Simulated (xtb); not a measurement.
Si(Cl)(Me)2(NH2) (C2H8ClNSi), SMILES C[Si](C)(N)Cl. All values are semi-empirical tight-binding results from xtb (GFN2-xTB unless named), good for trends rather than for accurate numbers. Geometry: GFN2-xTB. One conformer was computed; it need not be the lowest.

Optimised geometry:

```xyz
13

C     -1.2102     0.8977    -1.3497
Si     0.0209    -0.1088    -0.2941
C      1.8006     0.1572    -0.9002
N     -0.2520    -1.8119    -0.2379
Cl    -0.1803     0.4988     1.6364
H     -1.1770     0.5923    -2.3916
H     -2.2309     0.7639    -1.0011
H     -0.9939     1.9614    -1.3144
H      2.5091    -0.3869    -0.2834
H      1.9226    -0.1850    -1.9229
H      2.0760     1.2070    -0.8712
H     -0.0975    -2.3733    -1.0580
H     -1.0154    -2.1812     0.3055
```
Charge 0, spin multiplicity 1.

Computed properties:
```
Quantity                                          Value
----------------------------------------  -------------
orbital gap                                     6.48 eV
dipole moment                                    3.24 D
zero-point energy                         63.1 kcal/mol
G − E(el) at 298.15 K (modified RRHO)     42.0 kcal/mol
static polarisability (D4 model)             77.5 bohr³
solvation energy, GFN2-xTB/ALPB(water)    -4.2 kcal/mol
solvation energy, GFN2-xTB/ALPB(benzene)  -5.4 kcal/mol
```

Computed atomic charges and the Wiberg bond orders between heavy atoms:
charges (e) C1 -0.20, Si2 0.54, C3 -0.20, N4 -0.40, Cl5 -0.28, H6 0.03, H7 0.04, H8 0.04, H9 0.04, H10 0.03, H11 0.04, H12 0.16, H13 0.17. Bond orders C1–Si2 0.88, Si2–C3 0.88, Si2–N4 1.14, Si2–Cl5 1.01.
